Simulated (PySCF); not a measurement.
The aim was a calculation of C₂H₆, charge +1, doublet, at a GFN2-xTB geometry (a state made from the parent by changing its charge; the spin is typed, not shown lowest) with HF/def2-SVP (PySCF).

PySCF was given this input:
```python
from pyscf import gto, scf

mol = gto.M(
    atom='''
C 
C  1 1.463992
H  1 1.111957 2 111.933153
H  1 1.088893 3 110.820105 2 128.956797
H  1 1.111957 4 110.820105 3 -104.707400
H  2 1.088893 1 114.354356 4 -180.000000
H  2 1.111957 2 110.820105 1 127.646301
H  2 1.111957 6 110.820105 7 104.707400
''',
    basis='def2-svp',
    charge=1,
    spin=1,
    verbose=3,
)

mf = scf.UHF(mol)
mf.kernel()
```

Output, abridged:

```
site-packages/pyscf/lib/linalg_helper.py:1407: UserWarning: site-packages/pyscf/scf/addons.py:379: matrix a is not strictly positive definite
  warnings.warn('%s:%s: matrix a is not strictly positive definite' %
Traceback (most recent call last):
  File "site-packages/pyscf/lib/linalg_helper.py", line 1401, in cho_solve
  File "site-packages/scipy/linalg/_basic.py", line 300, in solve
  File "site-packages/scipy/linalg/_basic.py", line 84, in _format_emit_errors_warnings
numpy.linalg.LinAlgError: A singular matrix detected: slice(s) [0] are singular.

During handling of the above exception, another exception occurred:

Traceback (most recent call last):
  File "input.py", line 21, in <module>
  File "<string>", line 2, in kernel
  File "site-packages/pyscf/scf/hf.py", line 2099, in scf
  File "site-packages/pyscf/scf/hf.py", line 127, in kernel
  File "site-packages/pyscf/scf/uhf.py", line 931, in get_init_guess
  File "site-packages/pyscf/scf/hf.py", line 2047, in get_init_guess
  File "site-packages/pyscf/scf/uhf.py", line 944, in init_guess_by_minao
  File "site-packages/pyscf/scf/hf.py", line 483, in init_guess_by_minao
  File "site-packages/pyscf/scf/addons.py", line 379, in project_mo_nr2nr
  File "site-packages/pyscf/lib/linalg_helper.py", line 1409, in cho_solve
  File "site-packages/scipy/linalg/_basic.py", line 300, in solve
  File "site-packages/scipy/linalg/_basic.py", line 84, in _format_emit_errors_warnings
numpy.linalg.LinAlgError: A singular matrix detected: slice(s) [0] are singular.
```

### Question
Why isn't this the intended calculation, and what should change?

### Answer
Row 7 names one atom for both the bond and the angle. The run stops with an error: `numpy.linalg.LinAlgError: A singular matrix detected: slice(s) [0] are singular.`. Mend: name two different atoms.
```diff
 H  2 1.088893 1 114.354356 4 -180.000000
-H  2 1.111957 2 110.820105 1 127.646301
+H  2 1.111957 6 110.820105 1 127.646301
 H  2 1.111957 6 110.820105 7 104.707400
```
The mended run converges to -78.74910 Eh.
